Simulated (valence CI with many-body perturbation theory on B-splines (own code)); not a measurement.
**Energy levels of Mc CII**

Computed by configuration interaction combined with many-body perturbation theory (CI+MBPT): four valence electrons over a frozen Dirac-Fock core [Ne], radial functions for each j: 11 s, 11 p, 10 d, 8 f, 5 g, 2 h, with the one-electron correlation potential Σ1 (screened to all orders), the two-electron term Σ2, the three-electron term Σ3, Breit, model QED; selected single and double excitations, second order for the rest, scaled by the run's own slope (own B-spline code, finite nucleus).

The last digits are not significant, and no measured levels were compared; by estimate large intervals hold to a few tenths of a per cent, small ones and those within an open d or f shell to about a per cent. Among the levels kept, up to 1100 cm⁻¹ of a level comes from second order outside the variational space, and about a tenth of that is noise between levels of different J, which matters for small intervals. The start configuration was taken from a lighter ion of the sequence.

Levels 1 to 45 of 199, with energies above the lowest level, (3s^2 3p1/2^2) J=0. "Leading %" is the weight of the configuration and term that name the level; weights of strongly mixed levels are sums over their largest components and can fall short. In the jj column 3d3/2^4 stands for four electrons in 3d with j = 3/2. Lifetimes count E1, E2, E3, M1 and M2 decay at the calculated energies, and are blank where another channel may lead or the interval is too uncertain; long ones can be off by a factor of two.

| No. | Configuration | Term | J | E (Ry) | Leading % | Lifetime | Second component | Leading jj |
| --- | --- | --- | --- | --- | --- | --- | --- | --- |
| 1 | 3s2 3p2 | 3P | 0 | 0.00 | 67 |  | 33 % 3s2 3p2 1S | 3s^2 3p1/2^2 (100 %) |
| 2 | 3s2 3p2 | 3P | 1 | 256.12 | 100 | 4.71 ps |  | 3s^2 3p1/2 3p3/2 (100 %) |
| 3 | 3s2 3p2 | 1D | 2 | 257.05 | 66 | 28.3 ps | 34 % 3s2 3p2 3P | 3s^2 3p1/2 3p3/2 (100 %) |
| 4 | 3s 3p3 | 3P° | 2 | 280.63 | 48 | 12.8 ps | 23 % 3s 3p3 5S° | 3s 3p1/2^2 3p3/2 (98 %) |
| 5 | 3s 3p3 | 1P° | 1 | 283.47 | 24 | 21.9 fs | 22 % 3s 3p3 3D° | 3s 3p1/2^2 3p3/2 (74 %) |
| 6 | 3s2 3p 3d | 3F° | 2 | 284.42 | 74 | 30.8 ps | 19 % 3s2 3p 3d 1D° | 3s^2 3p1/2 3d3/2 (98 %) |
| 7 | 3s2 3p 3d | 3D° | 1 | 291.56 | 37 | 2.21 fs | 24 % 3s2 3p 3d 1P° | 3s^2 3p1/2 3d3/2 (74 %) |
| 8 | 3s 3p2 3d | 3D | 1 | 309.70 | 49 | 7.01 ps | 32 % 3s 3p2 3d 5F | 3s 3p1/2^2 3d3/2 (100 %) |
| 9 | 3s 3p2 3d | 3D | 2 | 310.78 | 30 | 4.54 ps | 16 % 3s 3p2 3d 3F | 3s 3p1/2^2 3d3/2 (100 %) |
| 10 | 3s2 3p 3d | 3P° | 2 | 332.31 | 48 | 233 fs | 35 % 3s2 3p 3d 3D° | 3s^2 3p1/2 3d5/2 (100 %) |
| 11 | 3s2 3p 3d | 3F° | 3 | 332.71 | 46 | 267 fs | 32 % 3s2 3p 3d 1F° | 3s^2 3p1/2 3d5/2 (100 %) |
| 12 | 3s 3p2 3d | 3D | 3 | 356.92 | 40 | 265 fs | 16 % 3s 3p2 3d 5D | 3s 3p1/2^2 3d5/2 (100 %) |
| 13 | 3s 3p2 3d | 3D | 2 | 359.00 | 27 | 242 fs | 23 % 3s 3p2 3d 3F | 3s 3p1/2^2 3d5/2 (100 %) |
| 14 | 3s2 3p2 | 3P | 2 | 514.70 | 66 | 1.11 ps | 33 % 3s2 3p2 1D | 3s^2 3p3/2^2 (99 %) |
| 15 | 3s2 3p2 | 1S | 0 | 517.33 | 66 | 1.34 ps | 33 % 3s2 3p2 3P | 3s^2 3p3/2^2 (99 %) |
| 16 | 3s 3p3 | 3D° | 2 | 535.20 | 50 | 22.2 fs | 44 % 3s 3p3 5S° | 3s 3p1/2 3p3/2^2 (95 %) |
| 17 | 3s 3p3 | 3D° | 3 | 537.75 | 96 | 30.6 fs |  | 3s 3p1/2 3p3/2^2 (96 %) |
| 18 | 3s 3p3 | 3P° | 0 | 538.78 | 80 | 19.4 fs | 19 % 3s2 3p 3d 3P° | 3s 3p1/2 3p3/2^2 (80 %) |
| 19 | 3s 3p3 | 1D° | 2 | 540.47 | 50 | 9.49 fs | 18 % 3s2 3p 3d 3D° | 3s 3p1/2 3p3/2^2 (65 %) |
| 20 | 3s 3p3 | 3P° | 1 | 540.90 | 24 | 13.0 fs | 20 % 3s 3p3 3S° | 3s 3p1/2 3p3/2^2 (72 %) |
| 21 | 3s 3p3 | 3P° | 1 | 542.74 | 35 | 3.36 fs | 26 % 3s 3p3 3S° | 3s 3p1/2 3p3/2^2 (99 %) |
| 22 | 3s2 3p 3d | 3F° | 3 | 545.91 | 50 | 5.06 fs | 38 % 3s2 3p 3d 1F° | 3s^2 3p3/2 3d3/2 (96 %) |
| 23 | 3s2 3p 3d | 3P° | 1 | 547.45 | 39 | 2.45 fs | 29 % 3s2 3p 3d 3D° | 3s^2 3p3/2 3d3/2 (72 %) |
| 24 | 3s2 3p 3d | 3P° | 0 | 547.50 | 80 | 3.16 fs | 20 % 3s 3p3 3P° | 3s^2 3p3/2 3d3/2 (80 %) |
| 25 | 3s2 3p 3d | 3D° | 2 | 547.52 | 32 | 2.02 fs | 27 % 3s 3p3 1D° | 3s^2 3p3/2 3d3/2 (60 %) |
| 26 | 3s 3p2 3d | 5F | 2 | 562.08 | 35 | 93.2 fs | 16 % 3s 3p2 3d 3F | 3s 3p1/2 3p3/2 3d3/2 (87 %) |
| 27 | 3s 3p2 3d | 5D | 0 | 562.76 | 77 | 404 fs | 14 % 3s 3p2 3d 3P | 3s 3p1/2 3p3/2 3d3/2 (97 %) |
| 28 | 3s 3p2 3d | 5D | 1 | 563.00 | 47 | 161 fs | 24 % 3s 3p2 3d 5F | 3s 3p1/2 3p3/2 3d3/2 (100 %) |
| 29 | 3s 3p2 3d | 5F | 3 | 563.73 | 38 | 135 fs | 36 % 3s 3p2 3d 3F | 3s 3p1/2 3p3/2 3d3/2 (100 %) |
| 30 | 3p4 | 3P | 2 | 565.91 | 35 | 13.0 fs | 18 % 3p4 1D | 3p1/2^2 3p3/2^2 (53 %) |
| 31 | 3s 3p2 3d | 3G | 4 | 565.97 | 34 | 2.21 ps | 24 % 3s 3p2 3d 1G | 3s 3p1/2 3p3/2 3d3/2 (100 %) |
| 32 | 3s 3p2 3d | 3F | 2 | 567.69 | 50 | 9.59 fs | 10 % 3s2 3d2 3F | 3s 3p1/2 3p3/2 3d3/2 (85 %) |
| 33 | 3p4 | 1S | 0 | 568.01 | 40 | 11.4 fs | 20 % 3p4 3P | 3p1/2^2 3p3/2^2 (60 %) |
| 34 | 3s 3p2 3d | 1F | 3 | 568.97 | 29 | 4.19 fs | 28 % 3s 3p2 3d 3G | 3s 3p1/2 3p3/2 3d3/2 (100 %) |
| 35 | 3s 3p2 3d | 3D | 1 | 569.79 | 34 | 3.82 fs | 14 % 3s 3p2 3d 5F | 3s 3p1/2 3p3/2 3d3/2 (100 %) |
| 36 | 3s 3p2 3d | 3D | 3 | 570.02 | 26 | 4.32 fs | 18 % 3s 3p2 3d 3G | 3s 3p1/2 3p3/2 3d3/2 (100 %) |
| 37 | 3s 3p2 3d | 3D | 1 | 570.21 | 29 | 4.29 fs | 27 % 3s 3p2 3d 5P | 3s 3p1/2 3p3/2 3d3/2 (100 %) |
| 38 | 3s 3p2 3d | 3D | 2 | 570.87 | 18 | 2.81 fs | 12 % 3s 3p2 3d 5P | 3s 3p1/2 3p3/2 3d3/2 (84 %) |
| 39 | 3s2 3d2 | 3F | 2 | 573.69 | 19 | 2.14 fs | 19 % 3s 3p2 3d 3F | 3s 3p1/2 3p3/2 3d3/2 (55 %) |
| 40 | 3s 3p2 3d | 3D | 1 | 574.25 | 34 | 2.05 fs | 28 % 3s 3p2 3d 1P | 3s 3p1/2 3p3/2 3d3/2 (100 %) |
| 41 | 3s 3p2 3d | 3P | 0 | 574.79 | 28 | 2.52 fs | 21 % 3s2 3d2 3P | 3s^2 3d3/2^2 (34 %) |
| 42 | 3s2 3d2 | 3F | 2 | 579.14 | 38 | 1.45 fs | 15 % 3s2 3d2 1D | 3s^2 3d3/2^2 (54 %) |
| 43 | 3s2 3d2 | 3P | 0 | 582.52 | 38 | 1.34 fs | 28 % 3s 3p2 3d 3P | 3s^2 3d3/2^2 (61 %) |
| 44 | 3s2 3p 3d | 3F° | 4 | 587.99 | 99 | 2.71 ps |  | 3s^2 3p3/2 3d5/2 (99 %) |
| 45 | 3s2 3p 3d | 1D° | 2 | 589.44 | 45 | 293 fs | 42 % 3s2 3p 3d 3P° | 3s^2 3p3/2 3d5/2 (99 %) |

The ionisation energy to 3s2 3p 2P°_1/2 of the next ion comes out as 20866 eV. All 199 levels together are meant to be complete up to 886.85 Ry.

The run behind this took 3.9 min of wall time on one thread of Arm Neoverse N1. The host was shared with other jobs, which can slow a run.
